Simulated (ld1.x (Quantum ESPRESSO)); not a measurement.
Pt: PAW pseudisation with PBE, scalar-relativistic reference atom.

Input for ld1.x (Quantum ESPRESSO) 7.5:

```
&input
   title='Pt', zed=78., rel=1, dft='PBE', iswitch=3,
   config='[Xe] 4f14 5d9 6s1 6p0',
   nld=4, rlderiv=1.80, eminld=-9.0, emaxld=5.0, deld=0.04
 /
 &inputp
   pseudotype=3, lpaw=.true., tm=.true., lloc=-1, rcloc=0.40,
   nlcc=.false.,
   which_augfun='BESSEL', rmatch_augfun=0.40,
   file_pseudopw='Pt.UPF', file_wfcaegen='ae.wfc', file_wfcncgen='nc.wfc', file_beta='beta', file_chi='chi', file_wfcusgen='us.wfc'
 /
8
5S  1  0   2.00   0.00  1.20  1.55  0.0
6S  2  0   1.00   0.00  1.20  1.55  0.0
5P  2  1   6.00   0.00  1.45  1.65  0.0
6P  3  1   0.00   0.00  1.45  1.65  0.0
5D  3  2   9.00   0.00  1.15  1.60  0.0
5D  3  2   0.00   0.15  1.15  1.60  0.0
4F  4  3  14.00   0.00  0.45  0.55  0.0
4F  4  3   0.00  -4.85  0.45  0.55  0.0
 &test
   configts(1)='4f14 5s2 5p6 5d9 6s1 6p0'
 /
```

Command:

```bash
ld1.x < Pt.in > Pt.out
```

Output (shortened: banner, matrices, multipoles, cross overlaps and the repeated all-electron block are left out):

```
[... start of the log left out ...]
     s(4F/4F) =  1.000000  <r> =   0.5162  <r2> =    0.3247  r(max) =   0.3842
     s(5D/5D) =  1.000000  <r> =   1.6991  <r2> =    3.5189  r(max) =   1.2596
     s(6S/6S) =  1.000000  <r> =   2.9330  <r2> =    9.9362  r(max) =   2.3828
     s(6P/6P) =  1.000000  <r> =   5.0579  <r2> =   31.0052  r(max) =   3.6906

     ------------------------ End of All-electron run ------------------------

     --------------------- Generating PAW atomic setup --------------------

      Generating local potential from pseudized AE potential:
      Matching radius rcloc =   0.4000

      Local pseudo, rcloc= 0.404 Estimated cut-off energy=   148.69 Ry

      Computing core charge for PAW:

       r > 0.28 : true rho core
       r < 0.28 : rho core = a sin(br)/r    a= 211.79  b=   7.87

      Integrated core pseudo-charge :  24.73
      Wfc-us  5S rcutus= 1.558  Estimated cut-off energy=    23.03 Ry
      Wfc-us  6S rcutus= 1.558  Estimated cut-off energy=    46.28 Ry
      Wfc-us  5P rcutus= 1.638  Estimated cut-off energy=    31.65 Ry
      Wfc-us  6P rcutus= 1.638  Estimated cut-off energy=    56.96 Ry
      Wfc-us  5D rcutus= 1.597  Estimated cut-off energy=    44.67 Ry
      Wfc-us  5D rcutus= 1.597  Estimated cut-off energy=    46.35 Ry
      Wfc-us  4F rcutus= 0.545  Estimated cut-off energy=   524.96 Ry
      Wfc-us  4F rcutus= 0.545  Estimated cut-off energy=   526.02 Ry
      l=   3 integral=    0.000003898 r(ikk)     0.617726901

 %%%%%%%%%%%%%%%%%%%%%%%%%%%%%%%%%%%%%%%%%%%%%%%%%%%%%%%%%%%%%%%%%%%%%%%%%%%%%%
     Error in routine compute_chi (1):
     chi too large beyond r_c
 %%%%%%%%%%%%%%%%%%%%%%%%%%%%%%%%%%%%%%%%%%%%%%%%%%%%%%%%%%%%%%%%%%%%%%%%%%%%%%

     stopping ...
```

The run stopped because the function χ = (ε − T − V_loc)φ does not vanish beyond the cutoff radius.

The run took about 0.2 s on one core of a shared server CPU.
